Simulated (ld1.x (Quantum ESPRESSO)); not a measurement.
**uranium (U): TM pseudisation with PBE, scalar-relativistic reference atom.**

U, norm-conserving Troullier–Martins (Kleinman–Bylander form), made with ld1.x (Quantum ESPRESSO) 7.5 (PBE, scalar-relativistic). Core [Xe] 4f14 5d10 6s2, reference 5f3 6p6 6d1 7s2 7p0. Waves: 7s (bound): rc 3.66 bohr; 6p (bound): rc 2.35 bohr; 6d (bound): rc 2.55 bohr; 5f (bound): rc 1.90 bohr. Local part: all-electron potential smoothed inside 2.90 bohr (lloc = -1). Core correction: Bessel-smoothed model core inside 1.25 bohr.

* Cutoffs needed: 80 Ry and 90 Ry (the cutoffs (Ry, on a coarse ladder) from which the occupation-weighted sum of valence levels, in a spherical-Bessel basis at the reference potential, stays within 10 and 1 mRy of its value at 400 Ry)
* Ghost test: ghost states, extra bound levels that the all-electron valence spectrum of the same l lacks: s at -26.9 eV, p at -6.5 eV; a true bound ghost makes a file unfit for plane-wave use (spherical-Bessel basis up to 400 Ry, 20 bohr box)
* Configuration tests: 3 of 7 tests not solved or not reliable; not counted: 5f3 6p6 6d1 7s0 7p1 (solver errors, printed error -2.0 eV); 5f3 6p6 6d1 7s0 7p2 (solver errors, printed error -761 eV); 5f3 6p6 6d0 7s2 7p1 (solver errors, printed error -724 eV)

Timing: the calculation behind this needed 3.2 s on one thread (processor not recorded).
